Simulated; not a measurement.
Results of a calculation; reference values are marked as such.
Isoelectronic series with 48 electrons, each ion in its NIST ground configuration. Level of theory: Dirac Kohn-Sham, PBEsol, spin-unpolarised, spherical densities, point nucleus; open shells fill j = l - 1/2 first (a radial shooting solver on a logarithmic mesh with Libxc functionals). Total energies (hartree) and orbital eigenvalues (eV):

ion,configuration,E (hartree),4d5/2,4d3/2,4p3/2,4p1/2
Cd,[Kr] 4d10 5s2,-5593.43078,-11.4520,-12.1500,-65.0475,-70.8968
Ba8+,[Kr] 4d10 5s2,-8120.7705,-191.0007,-193.7045,-279.2271,-294.8252
Gd16+,[Kr] 4d10 4f2,-11193.9209,-475.1536,-481.7064,-600.0475,-634.1576
Hf24+,[Kr] 4d10 4f2,-14849.0590,-885.0428,-898.6418,-1051.357,-1118.903
Hg32+,[Kr] 4d10 4f2,-19128.7924,-1407.099,-1432.122,-1619.974,-1742.896
Ra40+,[Kr] 4d10 4f2,-24095.6263,-2040.370,-2082.739,-2306.632,-2517.310
Cm48+,[Kr] 4d10 4f2,-29838.7337,-2784.746,-2852.215,-3113.219,-3459.365

Timing: 7 timed runs behind this took 0.1 to 0.12 s of wall time each (median 0.11 s), on one thread (processor not recorded).
